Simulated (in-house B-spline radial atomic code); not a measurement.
Successive ionisation energies of francium; each step leads to the configuration of the next row (after the last: [Ne] 3s2 3p2). NIST's values go from ground level to ground level; the uncertainty of those that are theory runs from under 0.1 % in few-electron ions to several per cent in heavy many-electron ones. Computed with a B-spline radial code for spherical atoms: non-relativistic Hartree-Fock, average of the configuration, point nuclei.

This level leaves out relativity, spin-orbit splitting included, which matters for heavy ions.

| ion | configuration | ionisation energy (eV) | tabulated value (eV) | tabulated kind | computed minus tabulated (eV) | highest orbital | largest mean radius (bohr) |
| --- | --- | --- | --- | --- | --- | --- | --- |
| Fr63+ | [Ar] 3d6 | 7034.0 | 7013 | tabulated theory | 21 | 3d | 0.17442 |
| Fr64+ | [Ar] 3d5 | 7197.3 | 7172 | tabulated theory | 25 | 3d | 0.17369 |
| Fr65+ | [Ar] 3d4 | 7362.0 | 7500 | tabulated theory | -138 | 3d | 0.17296 |
| Fr66+ | [Ar] 3d3 | 7528.3 | 7670 | tabulated theory | -142 | 3d | 0.17224 |
| Fr67+ | [Ar] 3d2 | 7695.9 | 7850 | tabulated theory | -154 | 3d | 0.17153 |
| Fr68+ | [Ar] 3d1 | 7865.1 | 8020 | tabulated theory | -155 | 3d | 0.17082 |
| Fr69+ | [Ne] 3s2 3p6 | 8309.7 | 8500 | tabulated theory | -190 | 3p | 0.17011 |
| Fr70+ | [Ne] 3s2 3p5 | 8454.4 | 8640 | tabulated theory | -186 | 3p | 0.16959 |
| Fr71+ | [Ne] 3s2 3p4 | 8600.0 | 8800 | tabulated theory | -200 | 3p | 0.16907 |
| Fr72+ | [Ne] 3s2 3p3 | 8746.3 | 8950 | tabulated theory | -204 | 3p | 0.16856 |

Timing: 11 timed runs behind this needed 0.03 to 0.09 s of wall time each (median 0.04 s), on one thread (processor not recorded).
